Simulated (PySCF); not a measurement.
Match each property card to its molecule.

Structures:
1. `C[C@H](CF)OC(C)(C)F`
2. `C[O][GeH2][GeH2][GeH3]`
3. `[NH3]->[Ru](=[O])(=[O])(=[O])=[O]`
4. `[CH3][Ge]([CH]=C)([CH3])[CH3]`
5. `[Ga]([N]=C=O)([N]=C=O)[N]=C=O`

Card P (geometry PBE0-D3(BJ)/def2-SVP):
- Rotational constants A, B, C: 2.881, 1.818, 1.793 GHz
- Static isotropic polarisability (PBE0/def2-SVPD): 92.3 au
- Isotropic shieldings of nuclei other than C and H, by class (GIAO B3LYP/pcSseg-1 (pcSseg-2 on Ge)): 1318 (1 Ge) ppm
- Lowest singlet excitation (TDDFT PBE0/def2-SVPD): 6.26 eV (198 nm, f = 0.005)
- Point group: C1

Card Q (geometry PBE0-D3(BJ)/def2-SVP):
- Rotational constants A, B, C: 2.710, 0.945, 0.849 GHz
- Static isotropic polarisability (CAM-B3LYP/def2-SVPD): 79.8 au
- Isotropic shieldings of nuclei other than C and H, by class (GIAO PBE0/pcSseg-1): 217 (1 O), 305 (1 F), 425 (1 F) ppm
- HOMO energy (CAM-B3LYP/def2-SVPD): -9.62 eV
- Core binding energies (ΔSCF SCAN, pcX-2 on the ionised atom, pcseg-1 elsewhere, spin-free X2C): C1s 290.7, C1s 290.9, C1s 291.0, C1s 292.2, C1s 292.8, C1s 294.4, O1s 538.6, F1s 692.1, F1s 692.4 eV
- Point group: C1
- Dipole moment (CAM-B3LYP/def2-SVPD): 2.59 D

Card R (geometry PBE0-D3(BJ)/def2-SVP):
* Rotational constants A, B, C: 0.813, 0.764, 0.394 GHz
* Static isotropic polarisability (PBE0/def2-SVPD): 87.7 au
* HOMO energy (PBE0/def2-SVPD): -9.07 eV
* Lowest triplet excitation (Tamm–Dancoff) (TDA PBE0/def2-SVPD): 5.52 eV
* Strongest line among the 15 lowest singlet transitions (TDDFT PBE0/def2-SVPD): S5 at 6.21 eV (200 nm, f = 0.223)

Card S (geometry PBE0-D3(BJ)/def2-SVP):
* Rotational constants A, B, C: 3.903, 2.243, 2.242 GHz
* Static isotropic polarisability (CAM-B3LYP/def2-SVPD): 64.0 au
* Dipole moment (CAM-B3LYP/def2-SVPD): 3.88 D
* Lowest singlet excitation (TDDFT CAM-B3LYP/def2-SVPD): 2.80 eV (443 nm, f = 0.001 summed over 2 states within 0.01 eV)
* HOMO energy (CAM-B3LYP/def2-SVPD): -10.13 eV
* Lowest triplet excitation (Tamm–Dancoff) (TDA CAM-B3LYP/def2-SVPD): 2.15 eV

Card T (geometry PBE0-D3(BJ)/def2-SVP):
* Rotational constants A, B, C: 1.846, 0.648, 0.515 GHz
* Static isotropic polarisability (CAM-B3LYP/def2-SVPD): 117.6 au
* Core binding energies (ΔSCF SCAN, pcX-2 on the ionised atom, pcseg-1 elsewhere, spin-free X2C): C1s 292.1, O1s 537.4 eV
* Strongest line among the 10 lowest singlet transitions (TDDFT CAM-B3LYP/def2-SVPD): S2 at 6.65 eV (186 nm, f = 0.378)
* Dipole moment (CAM-B3LYP/def2-SVPD): 1.21 D

All species are isolated and taken at one optimised geometry (atoms past krypton carry core potentials, spin–orbit coupling is left out); the electronic structure was computed with PySCF and density fitting. NMR classes are plain means over equivalent atoms (diastereotopic ones count apart unless rotation or inversion swaps them), as if these changed places fast.

**Question.** Which card belongs to which structure?

**Answer.** P = 4, Q = 1, R = 5, S = 3, T = 2. What ties each card to its structure:
- 1 (card Q), C6H12F2O, monoisotopic mass 138.1 u, 9 heavy atoms: core lines of C, F and O; an asymmetric top with C = 0.849 GHz; polarisability 79.8 au for 74 electrons; dipole 2.59 D.
- 2 (card T), CH10Ge3O, monoisotopic mass 259.8 u, 5 heavy atoms: core lines of C and O; an asymmetric top with C = 0.515 GHz; polarisability 117.6 au for 120 electrons; dipole 1.21 D.
- 3 (card S), H3NO4Ru, monoisotopic mass 182.9 u, 6 heavy atoms: a nearly prolate symmetric top with C = 2.242 GHz, the highest such constant on the cards; polarisability 64.0 au for 86 electrons; dipole 3.88 D.
- 4 (card P), C5H12Ge, monoisotopic mass 146.0 u, 6 heavy atoms: an asymmetric top with C = 1.793 GHz; polarisability 92.3 au for 74 electrons.
- 5 (card R), C3GaN3O3, monoisotopic mass 194.9 u, 10 heavy atoms: an asymmetric top with C = 0.394 GHz, the lowest such constant on the cards; polarisability 87.7 au for 94 electrons.

Time and hardware: 14 timed runs behind this (inputs of 9 to 21 atoms) needed 21 s to 10 min of wall time each (median 2 min), on one thread of Arm Neoverse N1 or Arm Neoverse V2 (where recorded). Of these: B3LYP/pcSseg-1 Ge:pcSseg-2 NMR shielding (18 atoms), 45 s; PBE0/pcSseg-1 NMR shielding (21 atoms), 70 s; TDDFT PBE0/def2-SVPD (2 runs, 10 to 18 atoms), 66 s to 1.8 min each; TDDFT CAM-B3LYP/def2-SVPD (3 runs, 9 to 21 atoms), 34 s to 10 min each; PBE0-D3(BJ)/def2-SVP geometry optimisation (5 runs, 9 to 21 atoms), 48 s to 3.8 min each. This isn't a like-for-like benchmark. Some hosts were shared with other jobs.
